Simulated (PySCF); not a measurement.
Run record: geometry optimisation, MoCp(NO)2I (`[O+]#[N]->[Mo-]1234([I])(<-[N]#[O+])<-[cH]5[cH]->1[cH]->2[cH-]->3[cH]->45`).

Computed with PBE0-D3(BJ)/def2-SVP geometry optimisation, gas phase, def2 core potentials past Kr (PySCF 2.14.0). Start geometry: GFN2-xTB. A driver script takes a list of jobs; this job's settings line and coordinates (Å) are shown.

Input:
```
{"job": {"xc": "PBE0", "basis": "def2-SVP", "d3": "d3bj", "grid": 1, "maxiter": 30, "shake": 0.03, "kind": "geom"}, "charge": 0, "multiplicity": 1}
Mo     0.043830    -0.145490    -0.883870
C     -1.304070    -0.069070     1.075090
C     -0.456970     1.038220     1.075150
C      1.028070     0.545750     1.113550
C      0.845610    -0.899660     1.108560
C     -0.519260    -1.220700     1.116810
H     -2.331710    -0.010770     1.234090
H     -0.629400     2.099830     1.225680
H      1.817460     1.140710     1.358230
H      1.675350    -1.560510     1.360720
H     -0.924300    -2.247780     1.279350
N      1.447550     0.051340    -1.873810
O      2.341980     0.257460    -2.511660
N     -0.789380     1.164020    -1.915850
O     -1.172510     2.024080    -2.556790
I     -1.106600    -2.201370    -2.138830
```

Output:
```
step   0  E = -818.56009821  max force = 0.146872
step   1  E = -818.59935674  max force = 0.032278
step   2  E = -818.60552844  max force = 0.012016
step   3  E = -818.60877834  max force = 0.009844
step   4  E = -818.60935910  max force = 0.004340
step   5  E = -818.60948745  max force = 0.001345
step   6  E = -818.60956656  max force = 0.001782
step   7  E = -818.60963137  max force = 0.001874
step   8  E = -818.60967266  max force = 0.000823
step   9  E = -818.60970206  max force = 0.000450
step  10  E = -818.60971821  max force = 0.000793
step  11  E = -818.60972704  max force = 0.000538
step  12  E = -818.60973235  max force = 0.000385
optimisation converged
```

Energies in Eh; «max force» is the largest Cartesian gradient component in Eh/bohr.

**Question.** Give the first gradient maximum in eV/Å.

**Answer.** With 1 Eh/bohr = 51.422 eV/Å, 7.552 eV/Å.

**Question.** How much energy does the optimisation release, in kJ/mol?

**Answer.** E(step 0) − E(last step) = 0.049634 Eh, which is 130.3 kJ/mol.

In short: final energy -818.60973 Eh after 12 steps; dipole 5.34 D.

**Question.** Estimate the wall time. Hardware: one thread of an Arm Neoverse V1, shared host with 32 logical CPUs at a one-minute load of 23. And the peak memory of the process?

**Answer.** About 9.2 min, with 1.2 GiB resident at the peak, the Python interpreter and its libraries included.
Labels such as C1 count atoms from 1, the log's own numbers from 0.
